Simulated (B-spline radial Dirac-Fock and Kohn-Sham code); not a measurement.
The computed values come from a B-spline atomic structure program: Dirac-Fock orbitals of the configuration average with a finite nucleus.

Q: This computed X-ray form factor belongs to an atom or ion in its tabulated ground configuration. Which?

```tsv
sin θ/λ (Å⁻¹)	f₀
0.15	18.971
0.35	18.844
0.4	18.796
0.45	18.743
0.7	18.386
0.9	18.003
3	11.473
4	8.840
6	6.123
```

A: No⁸³⁺, with 19 electrons in [Ar] 3d1. f₀ tends to the number of electrons as s goes to zero, which the first rows give only roughly, and the rate of fall reflects the nuclear charge, 102.

Q: This computed X-ray form factor belongs to an atom or ion in its tabulated ground configuration. Which?

| sin θ/λ (Å⁻¹) | f₀ |
| --- | --- |
| 0.3 | 1.998 |
| 0.6 | 1.994 |
| 1 | 1.983 |
| 1.1 | 1.979 |
| 1.6 | 1.956 |
| 3 | 1.853 |
| 3.5 | 1.804 |
| 4 | 1.750 |
| 5 | 1.630 |

A: In⁴⁷⁺, with 2 electrons in 1s2. f₀ tends to the number of electrons as s goes to zero, which the first rows give only roughly, and the rate of fall reflects the nuclear charge, 49.

Q: This computed X-ray form factor belongs to an atom or ion in its tabulated ground configuration. Which?

```
sin θ/λ (Å⁻¹)      f₀
          0.3  65.238
         0.45  61.063
          0.5  59.455
          0.6  56.045
          0.8  48.978
            2  21.861
            3  14.293
          3.5  12.500
            4  11.011
```

A: Db³⁶⁺, with 69 electrons in [Xe] 4f14 5d1. f₀ tends to the number of electrons as s goes to zero, which the first rows give only roughly, and the rate of fall reflects the nuclear charge, 105.

Q: This computed X-ray form factor belongs to an atom or ion in its tabulated ground configuration. Which?

```tsv
sin θ/λ (Å⁻¹)	f₀
0.05	9.994
0.06	9.991
0.21	9.890
0.25	9.845
0.31	9.763
0.47	9.467
0.58	9.203
1.31	6.721
1.61	5.622
```

A: Ge²²⁺, with 10 electrons in [He] 2s2 2p6. f₀ tends to the number of electrons as s goes to zero, which the first rows give only roughly, and the rate of fall reflects the nuclear charge, 32.

Q: This computed X-ray form factor belongs to an atom or ion in its tabulated ground configuration. Which?

| sin θ/λ (Å⁻¹) | f₀ |
| --- | --- |
| 0.04 | 84.455 |
| 0.1 | 81.791 |
| 0.13 | 79.824 |
| 0.35 | 62.835 |
| 0.58 | 49.532 |
| 1.21 | 28.683 |
| 1.99 | 16.960 |
| 5.35 | 5.517 |
| 6.86 | 4.357 |

A: Ac⁴⁺, with 85 electrons in [Xe] 4f14 5d10 6s2 6p5. f₀ tends to the number of electrons as s goes to zero, which the first rows give only roughly, and the rate of fall reflects the nuclear charge, 89.
